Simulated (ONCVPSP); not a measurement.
# Building the ONCV potential for promethium (Pm) (LDA (Perdew-Wang 92), scalar-relativistic).

* Element: promethium
* Generator: ONCVPSP 4.0.1
* Type: optimised norm-conserving Vanderbilt (ONCV)
* Functional: LDA (Perdew-Wang 92)
* Relativity: scalar-relativistic
* Frozen core: [Kr] 4d10
* Valence charge: 15
* Reference configuration: 4f5 5s2 5p6 5d0.5 6s1.5
* Partial waves: 5s+6s: rc 2.40 bohr, ncon 4, nbas 7, qcut 5.4 1/bohr, 2 projectors; 5p: rc 2.15 bohr, ncon 3, nbas 6, qcut 7.3 1/bohr, 1 projector; 5d: rc 4.00 bohr, ncon 3, nbas 7, qcut 3.5 1/bohr, 2 projectors, debl 1.7 Ha; 4f: rc 0.95 bohr, ncon 3, nbas 7, qcut 21.3 1/bohr, 2 projectors, debl 1.4 Ha
* Local potential: polynomial inside 0.65 bohr (lpopt 1, dvloc0 4 Ha)
* Core correction: polynomial model core, fcfact 0.25

All-electron outer shells of the reference configuration (LDA (PZ), scalar-relativistic, ld1.x):

```tsv
shell	level (eV)	outermost node (bohr)	outermost maximum (bohr)
4d	-122.05	0.29	0.60
5s	-41.34	0.70	1.29
5p	-22.14	0.75	1.46
6s	-3.47	1.74	3.72
4f	-1.74	–	0.64
5d	-1.60	0.86	2.26
```

(1) Is a potential produced?

Results:

(1) No. ONCVPSP 4.0.1 stopped with "sratom123: lschfb convergence ERROR n,l,iter= 4 3 4": the all-electron bound-state solver failed for one shell.

Time and hardware: the ONCVPSP run behind this lasted 0.05 s of wall time on one thread (processor not recorded).
